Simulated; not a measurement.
Task: Lv, configuration [Rn] 5f14 6d10 7s2 7p4 (a chosen configuration; the ground configuration is not known). Calculated with a radial shooting solver on a logarithmic mesh with Libxc functionals: Dirac Kohn-Sham, PBE, spin-unpolarised, spherical densities, point nucleus; open shells fill j = l - 1/2 first. Some entries of the table are withheld. Estimate them.

orbital,occ.,eigenvalue (Ry),<r> (bohr),<1/r> (bohr^-1)
1s1/2,2,-15698.05,(1),215.8
2s1/2,2,-3251.657,0.03703,58.53
2p1/2,2,-3148.432,0.02852,57.90
2p3/2,4,-2159.837,0.04282,29.99
3s1/2,2,-877.9693,0.09917,19.97
3p1/2,2,-833.3726,0.09170,19.71
3p3/2,4,-592.4369,0.1172,12.28
3d3/2,4,-532.9699,0.09967,12.18
3d5/2,6,-494.3177,0.1064,11.21
4s1/2,2,-255.7258,0.2132,8.351
4p1/2,2,-234.8510,0.2092,8.175
4p3/2,4,-165.3600,0.2553,5.669
4d3/2,4,-136.1892,0.2463,5.502
4d5/2,6,-125.5824,0.2580,5.152
4f5/2,6,-87.41348,0.2369,(2)
4f7/2,8,-84.25648,0.2424,(3)
5s1/2,2,-69.16196,0.4197,3.831
5p1/2,2,-59.91111,0.4264,3.693
5p3/2,4,-39.49849,0.5148,2.728
5d3/2,4,-26.99844,(4),2.530
5d5/2,6,-24.22571,(5),2.386
6s1/2,2,-13.99226,0.8385,1.729
6p1/2,2,-10.54424,0.8890,1.605
5f5/2,6,-9.30450,0.6350,2.043
5f7/2,8,-8.67905,0.6499,1.990
6p3/2,4,-5.88293,1.109,1.195
6d3/2,4,-2.04309,1.366,(6)
6d5/2,6,-1.63749,1.461,(7)
7s1/2,2,-1.51278,1.963,0.6699
7p1/2,2,-0.71761,2.365,0.5492
7p3/2,2,-0.26143,3.469,0.3639

Result: 
(1) 1s1/2 <r> (bohr): 0.009004
(2) 4f5/2 <1/r> (bohr^-1): 4.944
(3) 4f7/2 <1/r> (bohr^-1): 4.814
(4) 5d3/2 <r> (bohr): 0.5399
(5) 5d5/2 <r> (bohr): 0.5649
(6) 6d3/2 <1/r> (bohr^-1): 0.9562
(7) 6d5/2 <1/r> (bohr^-1): 0.8877

Cost: the run behind this took 0.32 s (wall time) on one thread (processor not recorded).
